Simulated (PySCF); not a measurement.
These are PySCF 2.14.0 with TPSSh-D3(BJ)/def2-TZVP // PBE0-D3(BJ)/def2-SVP values and carry that method's errors. Isolated molecules, 0 K electronic values unless said otherwise. One relaxed conformer stands for a flexible species; it need not be the lowest. Excitations are Tamm–Dancoff values on a coarser integration grid. The basis has no diffuse functions, so Rydberg states are missing or too high.

Reference species (SMILES): `C=C[C@H]1[C@H]2CC[C@@H]1CC2` (C–C–C–C torsion 126°) (neutral, multiplicity 1).

```yaml
S1 excitation (TDA): 6.91 eV
T1 excitation (TDA): 4.31 eV
HOMO: -6.44 eV
S1 oscillator strength: 0.007
```

Changed species: `[C@H]12C[C@@](CC2)(CC1)C=C` (C–C–C–C torsion 119°).

**Question.** Give the shifts of the S1 excitation (TDA), T1 excitation (TDA), HOMO and S1 oscillator strength.

**Answer.** the S1 excitation (TDA) stays essentially unchanged; the T1 excitation (TDA) rises by 0.08 eV, to 4.39 eV; the HOMO drops by 0.07 eV, to -6.51 eV; the S1 oscillator strength hardly moves.
